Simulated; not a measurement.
P IV, 12 electrons, occupied as [He] 2s1.75 2p6 3s2 3p0.25 (fractional occupations, a model configuration).

Method: scalar-relativistic Kohn-Sham, LDA (Slater exchange, VWN5 correlation), spin-unpolarised, spherical densities, finite nucleus; Fermi nuclear charge, rms radius 3.1889 fm; computed with a radial shooting solver on a logarithmic mesh with Libxc functionals.

Energy parts (eV):
part                      energy
total                  -9169.984
kinetic                 9192.528
electron-nucleus      -21411.652
Hartree                 3610.377
exchange-correlation    -561.236

Orbitals (lengths in bohr, moments of r in powers of bohr; <r^-3> diverges for s and p1/2):
orbital,occ.,eigenvalue (eV),<r^-3>
1s,2,-2123.534,-
2s,1.75,-216.7636,-
2p,6,-168.4980,64.75
3s,2,-46.9428,-
3p,0.25,-36.5891,7.009

The highest occupied level is 3p at -36.589 eV. The density falls to 0.001 e/bohr^3 at r = 3.11 bohr.

Cost: the calculation behind this took 0.07 s of wall time on one thread (processor not recorded).
